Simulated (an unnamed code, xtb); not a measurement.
CH3BClLiSi: which of two structures lies lower

Structure I: a singlet given by its coordinates. Structure II: a singlet given by its coordinates. Both are isolated molecules in the gas phase, relaxed with B3LYP/6-31G*.

I (Å):

```yaml
atoms:
  - { symbol: C, position_ang: [-0.8096, 1.0080, 0.9308] }
  - { symbol: B, position_ang: [-0.6130, -0.4164, 0.5396] }
  - { symbol: Cl, position_ang: [-2.7865, 3.5327, 1.4773] }
  - { symbol: Li, position_ang: [-3.2609, -0.6936, 0.2238] }
  - { symbol: Si, position_ang: [-2.5081, 1.5102, 0.9223] }
  - { symbol: H, position_ang: [0.0548, 1.6228, 1.1849] }
  - { symbol: H, position_ang: [0.4314, -0.9983, 0.4664] }
  - { symbol: H, position_ang: [-1.5491, -1.1728, 0.2384] }
```

Close contacts (Å): C1–B2 1.49, C1–Si5 1.77, B2–Li4 2.68, Cl3–Si5 2.12, Li4–Si5 2.43, C1–H6 1.09, B2–H7 1.20, B2–H8 1.24, Li4–H8 1.78.

II (Å):

```xyz
8

C    -1.8831    0.8452    0.2985
B    -2.9545    1.5489   -0.0985
Cl   -0.1606    0.0643    2.8182
Li   -2.0510    1.3329    2.2619
Si   -0.4568   -0.1309    0.6169
H    -3.8997    2.1772   -0.4093
H     0.8611    0.3299    0.1130
H    -0.5441   -1.6058    0.4738
```

Close contacts (Å): C1–B2 1.34, C1–Li4 2.03, C1–Si5 1.76, B2–Li4 2.54, Cl3–Li4 2.34, Cl3–Si5 2.23, Li4–Si5 2.72, B2–H6 1.18, Si5–H7 1.48, Si5–H8 1.48.

Q: Estimate which is lower in electronic energy at CCSD(T)/def2-SVP + ΔMP2/def2-TZVPP, and by roughly how much.

A: The CCSD(T)/def2-SVP + ΔMP2/def2-TZVPP calculation puts structure II lower, by 0.387 eV.

Level by level:

| level | geometry | E(II) − E(I) (eV) | departure from the last row (eV) | job, with rough time for the two |
| --- | --- | --- | --- | --- |
| B3LYP/6-31G* | B3LYP/6-31G* | −0.239 | +0.149 | optimisation, 4 min |
| HF/def2-SVP | B3LYP/6-31G* | −0.471 | −0.084 | part of the CCSD(T) run |
| MP2/def2-SVP | B3LYP/6-31G* | −0.474 | −0.087 | part of the CCSD(T) run |
| CCSD(T)/def2-SVP | B3LYP/6-31G* | −0.375 | +0.012 | single point |
| CCSD(T)/def2-SVP + ΔMP2/def2-TZVPP | B3LYP/6-31G* | −0.387 |  | single point, 61 s |

None of the levels shown reverses the order. The largest departure from CCSD(T)/def2-SVP + ΔMP2/def2-TZVPP is that of B3LYP/6-31G*, 0.149 eV. Levels run at GFN2-xTB geometries aren't shown. The last row adds to CCSD(T) the change of the MP2 difference between the two basis sets, here −0.012 eV.

With harmonic frequencies from B3LYP/6-31G* (ideal gas, rigid rotor, one conformer each, 298.15 K, 1 atm): on the last row, ΔE + ΔZPE = −0.452, ΔH = −0.457, ΔG = −0.430 eV.

The correlated steps freeze 12 core orbitals; the last core shell of Li is correlated, in a basis made for valence electrons. Programs: unnamed code; the last row on 1 thread of AMD EPYC (Zen 3) on a shared host.

Timed runs behind this (inputs of 8 atoms): on one thread of AMD EPYC (Zen 3). The machines were shared, and the unnamed code was a development build.
